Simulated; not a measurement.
`[CH3][Ga]([F])[SiH3]`. The species carries charge 0 and has multiplicity 1. All single points use the PBE0-D4/def2-TZVP geometry.

```xyz
10

C     1.057    0.713   -1.554
Ga   -0.420   -0.012   -0.493
F    -1.901   -0.242   -1.439
Si   -0.665   -0.657    1.816
H     0.884    0.521   -2.614
H     2.014    0.282   -1.255
H     1.117    1.794   -1.405
H    -2.087   -0.879    2.181
H     0.097   -1.914    2.059
H    -0.095    0.394    2.705
```

(1) What is the dipole moment at B3LYP/def2-TZVPP? (An estimate is asked.)

(2) And with PBE, r2SCAN, ωB97M-V? (Estimate.)

(3) Give the Mulliken charges with B3LYP, ωB97M-V, PBE in def2-TZVPP. (Estimate.)

Answers

(1) The calculation gave: 2.48 D, with components (2.25, 0.51, 0.93) D in this frame, pointing from negative to positive charge.

(2) Computed: PBE 2.36 D, r2SCAN 2.43 D, ωB97M-V 2.46 D.

(3) The program gave:
| atom | B3LYP | ωB97M-V | PBE |
| --- | --- | --- | --- |
| C1 | -0.41 | -0.48 | -0.39 |
| Ga2 | 0.57 | 0.57 | 0.52 |
| F3 | -0.41 | -0.40 | -0.36 |
| Si4 | 0.07 | -0.03 | -0.01 |
| H5 | 0.11 | 0.13 | 0.12 |
| H6 | 0.10 | 0.12 | 0.11 |
| H7 | 0.10 | 0.11 | 0.10 |
| H8 | -0.04 | 0.00 | -0.02 |
| H9 | -0.05 | -0.01 | -0.03 |
| H10 | -0.05 | -0.01 | -0.03 |

B3LYP here is the variant with VWN-RPA as its local correlation; programs differ in this.

Wall times of runs on this molecule (10 atoms): PBE0-D4/def2-TZVPP single point, 3.2 s; B97M-V/def2-TZVPP single point, 9.5 s; wB97M-V/def2-TZVPP single point, 12 s; PBE0-D4/def2-TZVP relaxation, 19 s; PBE0-D4/def2-TZVP vibrational analysis, 2.2 min. They ran on 4 threads (processor not recorded). The program was a development build.
